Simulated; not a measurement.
Species: Fr25+. Configuration: [Kr] 4d10 4f14 5s2 (the NIST ground configuration).

Method: Dirac Kohn-Sham, PBE, spin-unpolarised, spherical densities, point nucleus; computed with a radial shooting solver on a logarithmic mesh with Libxc functionals.

Energy parts (eV):
| part | energy |
|---|---|
| total | -655010.71 |
| kinetic | 782642.97 |
| electron-nucleus | -1632893.36 |
| Hartree | 206359.12 |
| exchange-correlation | -11119.44 |

Orbitals (lengths in bohr, moments of r in powers of bohr; r(90%) holds 90 % of the orbital's charge):
orbital	occ.	eigenvalue (eV)	r(90%)
1s1/2	2	-101879.4	0.0272
2s1/2	2	-19152.11	0.0968
2p1/2	2	-18456.62	0.0842
2p3/2	4	-15544.03	0.0969
3s1/2	2	-5199.509	0.235
3p1/2	2	-4885.054	0.227
3p3/2	4	-4222.449	0.251
3d3/2	4	-3716.896	0.225
3d5/2	6	-3578.575	0.232
4s1/2	2	-1723.382	0.498
4p1/2	2	-1583.893	0.502
4p3/2	4	-1413.438	0.549
4d3/2	4	-1188.595	0.560
4d5/2	6	-1156.382	0.574
4f5/2	6	-861.9312	0.585
4f7/2	8	-853.7221	0.592
5s1/2	2	-782.8787	0.957
5p1/2	0	-725.8155	0.988
5p3/2	0	-675.7553	1.06
6s1/2	0	-455.1895	1.58

The highest occupied level is 5s1/2 at -782.88 eV. For comparison, the ionisation energy in NIST's Atomic Spectra Database is 810 eV (theoretical). In exact Kohn-Sham theory the highest level is minus the ionisation energy, but local and semilocal functionals leave it too shallow, through self-interaction and a potential that decays too fast; potentials with the right tail come closer. The density falls to 0.001 e/bohr^3 at r = 1.45 bohr.

The run behind this took 0.14 s (wall time) on one thread (processor not recorded).
